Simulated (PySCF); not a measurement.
**Static response to an electric field**

GeH(vinyl)3, C₆H₁₀Ge.
Cartesian coordinates in Å at the PBE0-D3(BJ)/def2-SVP level; atoms count from 1:
```
atom  x, y, z in Å
Ge1    0.0022   -0.0045    0.1040
H2     0.0280   -0.0084    1.6472
C3     1.8083   -0.2836   -0.5585
C4     2.8627   -0.4712    0.2393
H5     1.9669   -0.2900   -1.6450
H6     2.7703   -0.4758    1.3316
H7     3.8717   -0.6293   -0.1582
C8    -0.6719    1.7117   -0.5105
C9    -1.0097    2.7061    0.3153
H10   -0.7790    1.8697   -1.5916
H11   -0.9261    2.6067    1.4037
H12   -1.3872    3.6670   -0.0534
C13   -1.1573   -1.4367   -0.5144
C14   -1.8539   -2.2245    0.3095
H15   -1.2429   -1.6040   -1.5961
H16   -1.8082   -2.1071    1.3984
H17   -2.5027   -3.0266   -0.0612
```

Level: PBE0/def2-SVPD (PySCF), static field, nuclei fixed, core orbitals frozen in the response. The polarisability tensor in these axes (au):

```
x   112.86   0.13  -0.48
y     0.13 112.34   0.28
z    -0.48   0.28  91.35
```

Q: What are the eigenvalues, a third of the trace, and Δα (Δα² = ½Σ(αi − αj)² over the three pairs)?

A: Principal values 91.34, 112.32 and 112.90 au; mean 105.52 au = 15.64 Å³ = 17.40 × 10⁻⁴⁰ C²·m²/J; Δα = 21.28 au (20 % of the mean).

Q: What is the dipole moment, and where does it point?

A: (-0.01, 0.00, -0.38) D, 0.38 D in size, pointing from the negative to the positive side. Measured along this direction, the outermost atoms are H2 at the negative end and H15, H10 and H5 at the positive end.

Q: Directions of the eigenvectors, and the extent of the frame along each?

A: Largest value along (0.98, 0.22, -0.02), where the nuclei span 6.75 Å; middle along (-0.22, 0.98, 0.02), 6.28 Å; least along (0.02, -0.01, 1.00), 3.28 Å. The response follows the extents in order.

Q: What would n − 1 = 2πNα be for an ideal gas of these molecules at 298.15 K and 1 atm, electronic part alone?

A: N = p/kT = 2.4615 × 10¹⁹ cm⁻³, so n − 1 = 2π × N × 15.64 × 10⁻²⁴ cm³ = 2418 × 10⁻⁶ at long wavelengths.

Q: Find the Langevin capture rate constant for H3O+ (19.018 u) meeting this molecule (155.999 u), k = 2.342 × 10⁻⁹ cm³/s × √(α in Å³ / reduced mass in u).

A: The reduced mass is 16.95 u, so k = 2.25 × 10⁻⁹ cm³/s. The formula leaves out the permanent dipole, which adds to the capture rate.

Q: Orientational against electronic polarisability at 250 K (dilute gas, rigid molecules)?

A: In Gaussian units μ²/3kT = 1.38 Å³ against 15.64 Å³, a ratio of 0.09; the Debye molar polarisation (4π/3)N_A(α + μ²/3kT) is 42.9 cm³/mol, leaving out the vibrational part.

Q: Give the eigenvalues of the traceless quadrupole moment Θ = ½Σq(3rr − r²1), origin at the centre of nuclear charge.

A: -1.73, -1.64, 3.36 D·Å. The values depend on the origin, since the dipole doesn't vanish. The electronic extent ⟨r²⟩ about the same centre is 1252 bohr², a root-mean-square distance of 2.12 Å for the 78 electrons.

One conformer (not necessarily the lowest) at the PBE0-D3(BJ)/def2-SVP geometry, without solvent, vibrations or thermal averaging. The calculation is non-relativistic, for germanium too.

Cost: the TDDFT PBE0/def2-SVPD run behind this (17 atoms in its input) took 3 min of wall time on one thread of Intel Xeon at 2.5 GHz, with a peak memory of 1 GiB. The host was shared with other jobs.
